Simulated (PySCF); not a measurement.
**Calculated NMR data**

PySCF 2.14.0 with density-fitted response routines calculation with couplings computed with B3LYP/pcJ-1 (spin–dipole term left out of most H,H and C,H couplings), geometry from GFN2-xTB and shieldings: GIAO PBE0/pcSseg-1; in vacuum, relativity neglected, fast rotation and ring inversion assumed for equivalent nuclei, single conformer.

Chemical shifts δ = σref − σ; ¹H and ¹³C against TMS, all at this level. Multiplet labels drop J under 1 Hz and among equivalent protons, and merge close values. Unscaled 3J(H,H) run several per cent high. Where no couplings were computed, multiplicities follow the n + 1 count of equivalent neighbours, and m marks all less simple cases (inequivalent or close neighbours, rings, F or P nearby). Shifts are as computed. Against solution values, carbons near 30 ppm lie about +3 ppm off and those near 130 ppm about +5 ppm; carbons on Cl a further +6 ppm (rms about the fit 2.1 ppm; single classes can miss by 10 ppm). Of 1328 compounds with measured shifts, 309 miss one by over three times the rms of a fit or turn the order of signals round; such compounds aren't used in these exercises. Signals without a measured value on file couldn't be tested in this way; 1H shifts scatter by 0.2 ppm about their fit, and single ones miss by 0.5 ppm. Carbons bonded to Cl come out too deshielded. OH and NH positions are gas-phase values without hydrogen bonding to other molecules.

**1.** `c1c(CN)cccc1`, C$_{7}$H$_{9}$N. ¹H NMR (600 MHz, computed): δ 7.65 (t, J = 8.6 Hz, 2H), 7.53 (t, J = 8.5 Hz, 1H), 7.48 (d, J = 8.6 Hz, 2H), 3.82 (s, 2H), 0.69 (br s, 2H). ¹³C{¹H} NMR (computed): δ 153.5, 135.0, 132.4, 131.8, 54.6.

**2.** `InChI=1S/C7H9N/c1-4-7(5-2)6-8-3/h4-6H,1-3H2`. ¹H NMR (600 MHz, computed): δ 8.08 (m, 1H), 7.54 (d, 1H), 7.14 (d, 1H), 6.71 (m, 1H), 6.66 (s, 1H), 6.20 (m, 1H), 5.98 (m, 1H), 5.83 (m, 1H), 5.78 (m, 1H). ¹³C{¹H} NMR (computed): δ 152.8 (CH2), 149.7 (C), 145.2 (CH), 142.7 (CH), 141.4 (CH), 129.9 (CH2), 126.8 (CH2).

**3.** `C=C(C)n1cccc1`, C$_{7}$H$_{9}$N. ¹H NMR (600 MHz, computed): δ 7.02 (m, 2H), 6.45 (m, 2H), 5.15 (br s, 1H), 4.68 (br s, 1H), 2.25 (s, 3H). ¹³C{¹H} NMR (computed): δ 145.8, 120.1, 116.8, 97.9, 23.2.

**4.** 1-chloro-2-methylpropane (CC(C)CCl, C$_{4}$H$_{9}$Cl). ¹H NMR (600 MHz, computed): δ 3.27 (d, 2H), 1.65 (m, 1H), 1.02 (d, 6H). ¹³C{¹H} NMR (computed): δ 57.7, 36.4, 22.2.

Wall time of the runs: PBE0/pcSseg-1 NMR shielding (4 runs, 14 to 17 atoms), 14 to 31 s each; B3LYP/pcJ-1 indirect spin-spin coupling (17 atoms), 78 s. They ran on one thread of AMD EPYC 9R45 or Arm Neoverse N1 (where recorded). The times give a sense of scale, and aren't a controlled comparison. Some hosts were shared with other jobs, which can slow a run.
